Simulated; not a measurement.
Program: an electronic-structure code. Geometries: PBE0-D4/def2-TZVP. ΔE: electronic, gas phase. CBS: MP2 limit from def2 TZ/QZ plus the TZ coupled-cluster correction, frozen cores. DFT in def2-TZVPP. B3LYP here is the variant with VWN-RPA as its local correlation; programs differ in this. Each species was taken in one conformer, which may not be the lowest.

Reaction (substitution at a C–B bond): `CBSCN` + `O[Si](O)(Cl)Cl` → `CO[Si](O)(Cl)Cl` + `BSCN`

`CBSCN`:

Z-matrix (Å, degrees):
```
C
B 1 1.560
H 1 1.096 2 109.7
H 1 1.091 2 114.8 3 -122.3
H 1 1.096 2 109.7 3 115.2
S 2 1.769 1 121.3 3 122.2
H 2 1.202 1 121.1 3 -57.7
C 6 1.855 2 103.0 1 -178.4
N 8 1.425 6 116.9 2 73.8
H 8 1.089 6 106.6 2 -49.6
H 8 1.091 6 104.7 2 -164.3
H 9 1.012 8 111.1 6 -62.5
H 9 1.012 8 111.7 6 58.1
```

`O[Si](O)(Cl)Cl`:

Cartesian coordinates in Å:
```
O 1.316 0.081 0.495
Si -0.218 -0.178 0.038
O -0.348 0.095 -1.548
Cl -0.797 -2.095 0.345
Cl -1.450 1.038 1.124
H 1.512 0.130 1.433
H -0.016 0.929 -1.887
```

`CO[Si](O)(Cl)Cl`:

Cartesian coordinates in Å:
```
C 0.447 0.745 1.405
O 0.084 -0.378 0.626
Si -0.406 -0.354 -0.911
O -0.681 -1.861 -1.423
Cl 1.020 0.572 -2.045
Cl -2.146 0.667 -1.119
H -0.403 1.421 1.534
H 0.764 0.382 2.383
H 1.274 1.292 0.942
H 0.047 -2.485 -1.390
```

`BSCN`:

```xyz
10

B     0.549   -1.499    1.172
S     1.266   -0.660   -0.195
C     0.252    0.845   -0.360
N    -1.070    0.533   -0.844
H     1.036   -2.548    1.464
H    -0.361   -1.018    1.772
H     0.846    1.509   -1.002
H     0.174    1.305    0.625
H    -1.037    0.172   -1.789
H    -1.654    1.360   -0.843
```

Problem. Is it downhill or uphill in electronic energy at CCSD(T)/CBS, and by how much? (Estimate.)

Solution. Computed: Uphill: ΔE = +110.0 kJ/mol.

Problem. What do these levels give: PBE-D4, r2SCAN-D4, PBE0-D4, B3LYP-D4, ωB97M-V, PBE, PBE0, B3LYP, MP2/def2-TZVPP, HF/def2-QZVPP, SCS-MP2/def2-QZVPP, MP2/CBS(def2)? (Best estimate.)

Solution. Computed: PBE-D4 114.8, r2SCAN-D4 116.4, PBE0-D4 113.8, B3LYP-D4 104.9, ωB97M-V 108.8, PBE 116.3, PBE0 115.3, B3LYP 107.3, MP2/def2-TZVPP 113.7, HF/def2-QZVPP 93.6, SCS-MP2/def2-QZVPP 106.7, MP2/CBS(def2) 116.0 kJ/mol.

Largest T1 diagnostic among the species: 0.013.

In def2-TZVPP, CCSD(T) changes the Hartree–Fock value by +13.2 kJ/mol (the triples alone add +1.6 kJ/mol) and MP2 changes it by +19.3 kJ/mol.

Wall times of runs on species here (7 to 13 atoms): PBE-D4/def2-TZVPP single point (4 runs), 1.6 to 3.3 s each on 2 to 4 threads, plus one NVIDIA H100 GPU for one of the runs; r2SCAN-D4/def2-TZVPP single point (4 runs), 2 to 6 s each on 2 to 4 threads, plus one NVIDIA H100 GPU for one of the runs; MP2/def2-QZVPP single point (4 runs), 2.8 to 24 s each on 2 to 4 threads, plus one NVIDIA H100 GPU for one of the runs; PBE0-D4/def2-TZVP vibrational analysis (2 runs), 83 s to 2.4 min each on 2 to 4 threads. They ran on various AMD EPYC and Arm Neoverse processors. The hosts and some GPUs were shared with other jobs. The program was a development build.
